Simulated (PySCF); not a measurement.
Below is a simulated gas-phase C 1s photoelectron spectrum of `[GeH3][O]C1CC2(CCC2)C1`.

Every computed line was given a Gaussian of 1.0 eV full width at half maximum and an area set by the number of equivalent atoms; the highest printed point is 100. The calculation used delta-SCF UKS SCAN, pcX-2 on the ionised atom, pcseg-1 elsewhere, spin-free X2C (PySCF 2.14.0).

```json
{"binding energy (eV)": "288.5", "intensity": "0"}
{"binding energy (eV)": "288.6", "intensity": "0"}
{"binding energy (eV)": "288.7", "intensity": "1"}
{"binding energy (eV)": "288.8", "intensity": "1"}
{"binding energy (eV)": "288.9", "intensity": "2"}
{"binding energy (eV)": "289.0", "intensity": "4"}
{"binding energy (eV)": "289.1", "intensity": "7"}
{"binding energy (eV)": "289.2", "intensity": "12"}
{"binding energy (eV)": "289.3", "intensity": "18"}
{"binding energy (eV)": "289.4", "intensity": "27"}
{"binding energy (eV)": "289.5", "intensity": "39"}
{"binding energy (eV)": "289.6", "intensity": "51"}
{"binding energy (eV)": "289.7", "intensity": "65"}
{"binding energy (eV)": "289.8", "intensity": "79"}
{"binding energy (eV)": "289.9", "intensity": "90"}
{"binding energy (eV)": "290.0", "intensity": "97"}
{"binding energy (eV)": "290.1", "intensity": "100"}
{"binding energy (eV)": "290.2", "intensity": "98"}
{"binding energy (eV)": "290.3", "intensity": "90"}
{"binding energy (eV)": "290.4", "intensity": "80"}
{"binding energy (eV)": "290.5", "intensity": "67"}
{"binding energy (eV)": "290.6", "intensity": "53"}
{"binding energy (eV)": "290.7", "intensity": "41"}
{"binding energy (eV)": "290.8", "intensity": "30"}
{"binding energy (eV)": "290.9", "intensity": "23"}
{"binding energy (eV)": "291.0", "intensity": "18"}
{"binding energy (eV)": "291.1", "intensity": "15"}
{"binding energy (eV)": "291.2", "intensity": "14"}
{"binding energy (eV)": "291.3", "intensity": "15"}
{"binding energy (eV)": "291.4", "intensity": "16"}
{"binding energy (eV)": "291.5", "intensity": "17"}
{"binding energy (eV)": "291.6", "intensity": "17"}
{"binding energy (eV)": "291.7", "intensity": "17"}
{"binding energy (eV)": "291.8", "intensity": "16"}
{"binding energy (eV)": "291.9", "intensity": "14"}
{"binding energy (eV)": "292.0", "intensity": "12"}
{"binding energy (eV)": "292.1", "intensity": "10"}
{"binding energy (eV)": "292.2", "intensity": "7"}
{"binding energy (eV)": "292.3", "intensity": "5"}
{"binding energy (eV)": "292.4", "intensity": "4"}
{"binding energy (eV)": "292.5", "intensity": "2"}
{"binding energy (eV)": "292.6", "intensity": "1"}
{"binding energy (eV)": "292.7", "intensity": "1"}
{"binding energy (eV)": "292.8", "intensity": "0"}
{"binding energy (eV)": "292.9", "intensity": "0"}
{"binding energy (eV)": "293.0", "intensity": "0"}
{"binding energy (eV)": "293.1", "intensity": "0"}
```

Count the maxima, the lines and the sites behind this envelope.

The curve has 2 maxima (at 290.1 and 291.6 eV). Under it lie 6 lines from 6 inequivalent carbon sites. At this width some lines have no maximum of their own.

Decompose the envelope and assign each component. Numbering: `[GeH3:1][O:2][CH:3]1[CH2:4][C:5]2([CH2:6][CH2:7][CH2:8]2)[CH2:9]1`.

```json
{"position (eV)": "289.98", "relative area": "2", "line": "C 1s", "atoms": "C4/C9", "environment": "four-membered-ring carbon"}
{"position (eV)": "290.10", "relative area": "1", "line": "C 1s", "atoms": "C8", "environment": "four-membered-ring carbon"}
{"position (eV)": "290.13", "relative area": "1", "line": "C 1s", "atoms": "C6", "environment": "four-membered-ring carbon"}
{"position (eV)": "290.17", "relative area": "1", "line": "C 1s", "atoms": "C5", "environment": "sp3 carbon at a ring junction"}
{"position (eV)": "290.26", "relative area": "1", "line": "C 1s", "atoms": "C7", "environment": "four-membered-ring carbon"}
{"position (eV)": "291.65", "relative area": "1", "line": "C 1s", "atoms": "C3", "environment": "sp3 carbon bound to oxygen"}
```

What are the centre and the root-mean-square width of the whole band?

The area-weighted mean of the lines is 290.32 eV. Their own spread about it is 0.55 eV (rms) and each Gaussian has σ = 1.0/2.355 = 0.42 eV; the variances add, which gives 0.69 eV.

Lowest listed C 1s: C4/C9, bonded to 2 C and 2 H. Highest, 1.67 eV above it: C3, bonded to O, 2 C and H. The widest gap between neighbouring values is 1.39 eV, between 290.26 and 291.65 eV. Summing the Pauling electronegativity differences to the bonded atoms, each weighted by its formal bond order, gives -0.70 for the lowest site and +0.54 for the highest; no listed site has a larger sum than the highest. The values 290.10, 290.13 and 290.17 eV lie too close for their order to be trusted.

Shake-up satellites, vibrational structure and lifetime widths aren't simulated. One atom of each set of topologically equivalent atoms was ionised and stands for the set; in this conformer not all members are related by symmetry, and their own values weren't computed. Geometry: PBE0-D3(BJ)/def2-SVP, one conformer, isolated molecule.

Hardware: one thread of an Arm Neoverse V1, on a shared host. Cost: 2.3 min wall, 0.96 GiB resident at most.

The values belong to the conformer `[GeH3:1][O:2][CH:3]1[CH2:4][C:5]2([CH2:6][CH2:7][CH2:8]2)[CH2:9]1`: Ge1–O2–C3–C4 178°.
